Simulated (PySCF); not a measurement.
Q: Give a PBE0-D3(BJ)/def2-SVP geometry of `C=CC[SiH2]F`.

A: 
```xyz
12
C3H7FSi angstrom
C      2.1540    0.4091   -0.2568
C      1.3802    0.0115    0.7576
C      0.1559   -0.8381    0.6306
Si    -1.3167    0.2987    0.3873
F     -2.6964   -0.5690    0.4135
H      1.9656    0.0830   -1.2852
H      3.0111    1.0664   -0.0925
H      1.6134    0.3746    1.7663
H     -0.0085   -1.4577    1.5268
H      0.2164   -1.5154   -0.2370
H     -1.2262    0.9705   -0.9387
H     -1.3890    1.3051    1.4843
```

Any rigid rotation of these coordinates is as good. Atoms count from 1 in this order. The 2 C–C bonds span 1.336 Å (C1=C2, drawn double) to 1.496 Å (C2–C3, drawn single), a spread of 0.160 Å. Si4 (fluorine-bound silicon) is tetrahedral (angles from 107.8° to 110.7°).

Bonds between heavy atoms (Å): C1=C2 1.336, C2–C3 1.496, C3–Si4 1.876, Si4–F5 1.630.

Computed, not measured: PBE0-D3(BJ)/def2-SVP geometry optimisation, gas phase in PySCF 2.14.0.

Point group: C1 (no symmetry element, even within 0.4 Å). Not checked by PBE0-D3(BJ)/def2-SVP frequencies. The numbers are those of one conformer (C1–C2–C3–Si4 -90°, C2–C3–Si4–F5 -174°).

The PBE0-D3(BJ)/def2-SVP geometry optimisation behind this (12 atoms in its input) took 54 s (wall time) on one thread of Arm Neoverse V1, with a peak memory of 0.46 GiB. The host was shared with other jobs.
